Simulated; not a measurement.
Q: All-electron atom: Cf I in [Hg] 5f10 6p5 7s2 6d1 (not the ground configuration). All-electron calculation, scalar-relativistic Kohn-Sham, PBE, spin-unpolarised, spherical densities, finite nucleus; Fermi nuclear charge, rms radius 5.84 fm (estimated from 0.836 A^(1/3) + 0.57 fm). Program: a radial shooting solver on a logarithmic mesh with Libxc functionals. Some entries of the table are withheld. Estimate them.

orbital  occ.  eigenvalue (eV)  <1/r> (bohr^-1)
1s          2        -135489.5            138.0
2s          2        -25970.72            32.58
2p          6        -21071.02            26.21
3s          2        -6690.059            11.94
3p          6        -5349.427            10.17
3d         10        -4295.462              (1)
4s          2        -1767.447            5.229
4p          6        -1330.539            4.520
4d         10        -929.2335            4.080
4f         14        -518.2263            3.742
5s          2        -404.3653            2.407
5p          6        -265.3056            2.054
5d         10        -129.5699            1.721
6s          2         -58.9928            1.021
6p          5         -26.6419           0.7887
5f         10          -6.9795              (2)
7s          2          -4.7002           0.3347
6d          1          -1.8061           0.4084

A: 
(1) 3d <1/r> (bohr^-1): 9.355
(2) 5f <1/r> (bohr^-1): 1.148

Run time: the run behind this took 0.25 s of wall time on one thread (processor not recorded).
